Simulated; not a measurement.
CdCl₂, charge +1, doublet, at a GFN2-xTB geometry (such geometries of metal compounds can be far from the true shape) (a state made from the parent by changing its charge; the spin is typed, not shown lowest) (all electrons, no relativity).

Here is a job for the program.
Input:
```yaml
crystal:
  periodic: [false, false, false]
  atoms:
    - {symbol: Cd, position_ang: [-0.45611652, 0.20968775, -0.35721888]}
    - {symbol: Cl, position_ang: [1.81680333, 0.05012491, -0.79008748]}
    - {symbol: Cl, position_ang: [-0.52894491, -0.64218445, 1.79870550]}
basis:
  gaussian:
    orbitals: 3-21G.json
hamiltonian:
  xc: b3lyp
total_charge: 1
magnetization: {spin_polarized: true, initial_magnetization: 1}
```
The basis file holds 3-21G in the JSON format of the Basis Set Exchange.

### Question
What is the computed total energy (B3LYP/3-21G)?

### Answer
-6358.404790 Ha

### Question
Give the number of basis functions at the level B3LYP/3-21G, with Cartesian d shells (six functions each).

### Answer
65

### Question
Give the <S^2> at the level B3LYP/3-21G.

### Answer
0.755
